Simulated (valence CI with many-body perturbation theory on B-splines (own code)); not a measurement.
The numbers below are computed, except where a source is named.
## No XXXIX: magnetic and hyperfine properties of the levels

Method: relativistic CI+MBPT: four valence electrons over a frozen Dirac-Fock core [Kr] 4d10 4f14, a basis of 11 s, 11 p, 9 d, 7 f, 5 g, 2 h, 1 i functions for each j, with the one-electron correlation potential Σ1 (screened to all orders), the two-electron term Σ2, the three-electron term Σ3, Breit, model QED; selected single and double excitations, second order for the rest (own B-spline code, finite nucleus).

The last digits are not significant, and no measured levels were compared; by estimate large intervals hold to a few tenths of a per cent, small ones and those within an open d or f shell to about a per cent. The list stops below the first excitations out of the core.

A/g_I is the dipole constant over the nuclear g factor μ/I (μ in nuclear magnetons, uniformly magnetised nucleus), B/Q the quadrupole constant per barn. Both hold the static response of the core; the bare values leave it out. Large factors of s and p1/2 electrons are usually good to 5 to 10 %; those of open d and f shells near neutrality can be off by tens of per cent, and small factors of p3/2, d and f electrons come from cancelling terms and can be off by a factor of two or in sign, in half-filled shells by more. B is blank for J = 1/2, where it vanishes, and for nearly pure S terms. Energies count from the lowest level. Levels with J = 0 are left out.

Levels are named by their leading jj configuration (3d3/2^4 stands for four electrons in 3d with j = 3/2), which in mixed levels can hold well under half, so a name can repeat and another be missing.

| Level | E (cm⁻¹) | g | A/g_I (MHz) | A/g_I bare | B/Q (MHz/b) | B/Q bare |
| --- | --- | --- | --- | --- | --- | --- |
| (5s^2 5p1/2 5p3/2) J=1 | 1118300 | 1.498 | -198000 | -194000 | 61000 | 58200 |
| (5s^2 5p1/2 5p3/2) J=2 | 1143100 | 1.170 | 300000 | 288000 | 112000 | 107000 |
| (5s 5p1/2^2 5p3/2) J=2 | 1832400 | 1.530 | 742000 | 712000 | 115000 | 109000 |
| (5s 5p1/2^2 5p3/2) J=1 | 1915300 | 1.115 | -630000 | -610000 | 73200 | 69900 |

The calculation behind this needed 82 s of wall time on one thread of Arm Neoverse V2. The host was shared with other jobs.
